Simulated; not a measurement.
Reaction (ligand exchange at a Ge–C bond): `O[SiH](O)/C=[CH]\[GeH3]` + H₂Se → `[GeH3][SeH]` + `C=C[SiH](O)O`

Program: an electronic-structure code. Geometries: PBE0-D4/def2-TZVP. ΔE: electronic, gas phase. CCSD(T)/CBS adds triple-zeta CCSD(T) − MP2 to the extrapolated MP2 energy (def2 sets, frozen cores). For Ge, Se outer-core shells are correlated without core-valence functions, which leaves a few kJ/mol of doubt a bond. Scalar relativity is left out up to krypton. Each species was taken in one conformer, which may not be the lowest.

`O[SiH](O)/C=[CH]\[GeH3]`:

Cartesian coordinates in Å:
```
O 2.411 0.364 1.604
Si 1.015 0.851 0.887
O 1.128 0.951 -0.750
C -0.352 -0.356 1.203
C -1.208 -0.875 0.319
Ge -1.359 -0.544 -1.605
H 2.711 -0.527 1.418
H 0.774 2.187 1.484
H 1.633 1.670 -1.131
H -0.459 -0.675 2.243
H -1.950 -1.583 0.690
H -2.643 -1.276 -2.049
H -0.180 -1.134 -2.388
H -1.522 0.948 -1.926
```

H₂Se:

```xyz
3

Se    0.413    0.139    0.528
H    -0.158    0.933   -0.565
H    -0.255   -1.072    0.038
```

`[GeH3][SeH]`:

Z-matrix (Å, degrees):
```
Ge
Se 1 2.357
H 1 1.536 2 110.4
H 1 1.536 2 110.4 3 121.8
H 1 1.533 2 104.9 3 -119.1
H 2 1.469 1 93.0 3 -60.2
```

`C=C[SiH](O)O`:

```xyz
11

C    -0.085   -0.574   -1.788
C     0.675   -0.515   -0.697
Si    0.032   -0.015    0.964
O    -1.548    0.368    0.709
O     0.900    1.228    1.601
H     0.315   -0.863   -2.757
H    -1.143   -0.334   -1.752
H     1.730   -0.769   -0.788
H     0.160   -1.075    1.992
H    -2.083    0.561    1.480
H     1.047    1.989    1.036
```

```json
{"species": "`O[SiH](O)/C=[CH]\\[GeH3]`", "SCS-MP2/def2-QZVPP energy (Eh)": "-2596.14549"}
{"species": "H₂Se", "SCS-MP2/def2-QZVPP energy (Eh)": "-2401.59263"}
{"species": "`[GeH3][SeH]`", "SCS-MP2/def2-QZVPP energy (Eh)": "-4478.66169"}
{"species": "`C=C[SiH](O)O`", "SCS-MP2/def2-QZVPP energy (Eh)": "-519.10580"}
```

Task: Work out ΔE.

Result: ΔE = (-4478.66169) + (-519.10580) − (-2596.14549) − (-2401.59263) = -0.02937 Eh = -77.1 kJ/mol. CCSD(T)/CBS gives -75.0 kJ/mol.

Largest T1 diagnostic among the species: 0.012.

The D4 term adds +8.3 kJ/mol with B3LYP and +4.8 kJ/mol with PBE0; it sums over pairs of atoms, weighted by their polarisabilities, and B3LYP, whose exchange is more repulsive, gets the larger term. In def2-TZVPP, CCSD(T) changes the Hartree–Fock value by +20.4 kJ/mol (the triples alone add +2.5 kJ/mol) and MP2 changes it by +17.9 kJ/mol.

B3LYP here is the variant with VWN-RPA as its local correlation; programs differ in this.

Wall-clock times of runs on species here (3 to 14 atoms): PBE0-D4/def2-TZVPP single point (4 runs), 0.56 to 2.5 s each on 2 to 4 threads, plus one NVIDIA H100 GPU for one of the runs; MP2/def2-QZVPP single point (3 runs), 6.5 to 20 s each on 2 to 4 threads, plus one NVIDIA H100 GPU for one of the runs; PBE0-D4/def2-TZVP relaxation (4 runs), 3.7 to 29 s each on 2 to 4 threads, plus one NVIDIA H100 GPU for one of the runs; PBE0-D4/def2-TZVP vibrational analysis (3 runs), 4.5 s to 2.1 min each on 2 to 4 threads. They ran on various AMD EPYC and Arm Neoverse processors. The hosts and some GPUs were shared, so the times are rough. The program was a development build.
